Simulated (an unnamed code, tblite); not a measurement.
Cost and result up the ladder for Al(NCS)3 (AlC₃S₃N₃) (10 atoms). Total charge 0; singlet. Geometry: B3LYP-D4/def2-SVP.

```xyz
10

Al   -0.001   -0.004   -0.005
N     1.687    0.504   -0.002
C     2.841    0.843    0.006
S     4.352    1.290    0.017
N    -1.257    1.118   -0.526
C    -2.104    1.894   -0.882
S    -3.214    2.909   -1.349
N    -0.433   -1.630    0.517
C    -0.737   -2.737    0.877
S    -1.134   -4.187    1.348
```

The unnamed code on 2 threads of AMD EPYC 7R13 on a shared host and a share (18 GiB) of an NVIDIA H100 80GB HBM3; xTB runs through tblite. Times are rough, summed over both states, and most runs start from the orbitals of an earlier one. PBE0-D4/def2-TZVP serves as the yardstick here, not as an exact answer. Differences are given only for rows in sets of like size (and for xTB, whose basis is part of the method), since another set adds its own error. The other state is a doublet.

The xTB rows come from tblite. HSE06 is defined as in plane-wave codes, on full-range PBE exchange. Correlated methods freeze 26 core orbitals. The rows differ in basis, and correlated rows in double-zeta sets carry the largest basis error. In CCSD on the charge 1 doublet the largest single amplitude is 0.25, so its Hartree–Fock determinant may place the open shell otherwise than the density functionals do.

Run but left out: MP2/def2-SVP (charge +1 doublet: ⟨S²⟩ 0.93, where a pure state has 0.75).

Correlated methods converge slowly with the basis, most of all in double-zeta sets.

Raw xTB energies of ions are shifted by several eV.

```
                          level  functions  wall time  vertical IE (eV)  difference from PBE0-D4/def2-TZVP (eV)                                                                 remarks
                       GFN2-xTB         60          –             13.18                                    4.13                                                                       –
                       GFN1-xTB         60          –             13.67                                    4.62                                                                       –
               PBE-D4/def2-TZVP        334      5.8 s              8.52                                   -0.54                                                                       –
             HSE06-D4/def2-TZVP        334      7.7 s              8.97                                   -0.08                                                                       –
PBE0-D4/def2-TZVP (with forces)        334      9.1 s              9.05                                    0.00                                                                       –
               CCSD(T)/def2-SVP        156       12 s              9.34                                       –  large T1 (0.020) (singlet), spin-contaminated (⟨S²⟩ 0.93) (+1 doublet)
```
